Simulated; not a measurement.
The gradient vanishes at this geometry of Mo2O (point group C2v).

```xyz
3

O      1.1627     0.0000     0.0000
Mo    -0.5813     0.9914     0.0000
Mo    -0.5813    -0.9914     0.0000
```
Charge 0, spin multiplicity 1.

Q: Is this stationary point a minimum or a saddle point for PBE-D3(BJ)/def2-TZVP with def2 ECPs, restricted as run? Give the evidence from the Hessian.

A: First-order saddle, 284i cm⁻¹. Modes (cm⁻¹): 284i, 498, 697. The lowest imaginary mode moves mainly O1. Stepping along it and relaxing lowers the energy by 9.36 kJ/mol: the network is kept, and the end is planar, 3 bonds (2 Mo with 2 neighbours, 1 O with 2 neighbours) (that point against this one: Mo–O 1.84/2.24 against 2.01 Å; sorted bond angles differing by up to 11°), and the point group is then Cs (minimum). The finite-difference Hessian keeps the D3 coordination weights fixed. Spin–orbit coupling is left out, which matters for heavy atoms. The multiplicity was held at 1; other spin states were not compared, and one may lie lower.
